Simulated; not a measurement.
Computed with an electronic-structure code on PBE0-D4/def2-TZVP structures; ΔE is electronic, products minus reactants. CCSD(T)/CBS adds triple-zeta CCSD(T) − MP2 to the extrapolated MP2 energy (def2 sets, frozen cores). This one scheme is used for every species. Double bonds are as drawn, so ΔE can hold a change between cis and trans. DFT in def2-TZVPP. B3LYP here is the variant with VWN-RPA as its local correlation; programs differ in this. For Se outer-core shells are correlated without core-valence functions, which leaves a few kJ/mol of doubt a bond. Scalar relativity is left out up to krypton. One conformer a species, not always the lowest.

Reaction (substitution at a C–Se bond): `C/C(S)=C\[SeH]` + NH₃ → `C/C(S)=C/N` + H₂Se

```
             level  ΔE (eV)
          B3LYP-D4    -0.07
           ωB97X-V    -0.10
           ωB97M-V    -0.07
            r2SCAN    -0.08
             B3LYP    -0.12
     HF/def2-TZVPP    -0.17
SCS-MP2/def2-TZVPP     0.06
    CCSD/CBS(def2)     0.01
```

Task: What does CCSD(T)/CBS give? (An estimate is asked.)

Result: the program gave: +0.04 eV. The listed levels differ from it by -0.11, -0.14, -0.11, -0.12, -0.16, -0.21, 0.02, -0.03 eV.

Largest T1 diagnostic among the species: 0.012.

The D4 term adds +0.05 eV with B3LYP and +0.03 eV with PBE0; it sums over pairs of atoms, weighted by their polarisabilities, and B3LYP, whose exchange is more repulsive, gets the larger term. In def2-TZVPP, CCSD(T) changes the Hartree–Fock value by +0.21 eV (the triples alone add +0.03 eV) and MP2 changes it by +0.26 eV.

CCSD(T)/CBS has its own doubt, a few kJ/mol and more with outer-core shells, so smaller differences from it don't rank the levels.

Wall-clock times of runs on species here (3 to 12 atoms): PBE0-D4/def2-TZVPP single point (4 runs), 0.46 to 3 s each on 2 to 4 threads; B3LYP-D4/def2-TZVPP single point (4 runs), 0.81 to 4.7 s each on 2 to 4 threads; PBE0-D4/def2-TZVP vibrational analysis (2 runs), 4.5 to 7.5 s each on 2 threads; CCSD(T)/def2-TZVPP single point (4 runs), 1.4 s to 2.8 min each on 2 to 4 threads. They ran on various AMD EPYC and Arm Neoverse processors. The hosts were shared with other jobs. The program was a development build.
